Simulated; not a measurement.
Reactions of H$_{5}$NO$_{2}$SSi (`N[Si](O)(O)S`).

Calculated with an electronic-structure code (gas phase, PBE0-D4/def2-TZVP geometries, no zero-point term in ΔE). CCSD(T)/CBS is the MP2 limit (def2-TZVPP, def2-QZVPP) plus CCSD(T) − MP2 in def2-TZVPP, frozen cores. This one scheme is used for every species. DFT in def2-TZVPP. One conformer a species, not always the lowest.

```tsv
reaction	r2SCAN-D4 (kcal/mol)	MP2/CBS(def2) (kcal/mol)
`N[Si](O)(O)S` → `NO` + `O[Si]S`	136.4	143.1
`N[Si](O)(O)S` + `N[SiH3]` → `N[SiH2][Si](N)(O)O` + H₂S	20.2	22.1
`N[Si](O)(O)S` + CH₃OH → `CO[Si](N)(O)O` + H₂S	-11.7	-11.3
`N[Si](O)(O)S` → `OO` + `N[Si]S`	164.3	173.7
`N[Si](O)(O)S` + H–F → `O[Si](O)(F)S` + NH₃	-20.3	-18.0
```

Give the CCSD(T)/CBS values in the same order. (Best estimate.)

The calculation gave: 135.5, 19.9, -12.4, 165.0, -18.9 kcal/mol.

Largest T1 diagnostic: 0.015, for `O[Si]S`.

Wall-clock times of runs on species here: PBE0-D4/def2-TZVP vibrational analysis (11 runs), 1.2 s to 2.6 min each. They ran on 2 to 4 threads of various AMD EPYC and Arm Neoverse processors (where recorded). Some shared hosts; development build.
